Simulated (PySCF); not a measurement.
## The electron affinity along the 6p block

Calculated with PySCF 2.14 from differences of total energies of unrestricted determinants, without spin-orbit coupling. Values in eV. The last column holds reference values (measured affinities from photodetachment; the arrow runs from anion to atom). Unmarked ones compare directly (S terms, centres of terms, or small fine structure); those marked * lie between the lowest fine-structure levels and include a spin-orbit shift.

| element | configurations | UHF | MP2 (valence) | CCSD (valence) | CCSD(T) (valence) | PBE | PBE0 | reference |
| --- | --- | --- | --- | --- | --- | --- | --- | --- |
| Tl (aug-cc-pVTZ-DK3, spin-free X2C) | [Xe] 4f14 5d10 6s2 6p2 → [Xe] 4f14 5d10 6s2 6p1 | -0.011 | 0.240 | 0.277 | 0.305 | 0.479 | 0.415 | 0.320 * |
| Pb (aug-cc-pVTZ-DK3, spin-free X2C) | [Xe] 4f14 5d10 6s2 6p3 → [Xe] 4f14 5d10 6s2 6p2 | 0.875 | 1.224 | 1.237 | 1.270 | 1.329 | 1.312 | 0.357 * |
| Po (aug-cc-pVTZ-DK3, spin-free X2C) | [Xe] 4f14 5d10 6s2 6p5 → [Xe] 4f14 5d10 6s2 6p4 | 0.921 | 1.697 | 1.714 | 1.777 | 1.963 | 1.903 | n/a |
| At (aug-cc-pVTZ-DK3, spin-free X2C) | [Rn] → [Xe] 4f14 5d10 6s2 6p5 | 2.131 | 2.977 | 2.898 | 2.967 | 3.078 | 3.060 | 2.416 * |

Task: Fill in the row of Bi (aug-cc-pVTZ-DK3, spin-free X2C) ([Xe] 4f14 5d10 6s2 6p4 → [Xe] 4f14 5d10 6s2 6p3).

Result: UHF -0.184; MP2 (valence) 0.502; CCSD (valence) 0.604; CCSD(T) (valence) 0.658; PBE 0.899; PBE0 0.807; reference 0.942 * (eV).

The highest occupied level of the anion is positive for Tl⁻ at PBE, PBE0; Pb⁻ at PBE, PBE0; Bi⁻ at PBE, PBE0; Po⁻ at PBE, so there the basis helps to hold the electron.

For Tl, Pb, Bi, Po a determinant mixes LS terms or the coupling is close to jj, so these rows are model values.

"Valence" correlates the outer s and p shells and, in groups 3 to 12 and the f block, the outer d or f shell, open or full, or the next shell where the ion has no valence electron left; the wider scheme adds the next inner shell.
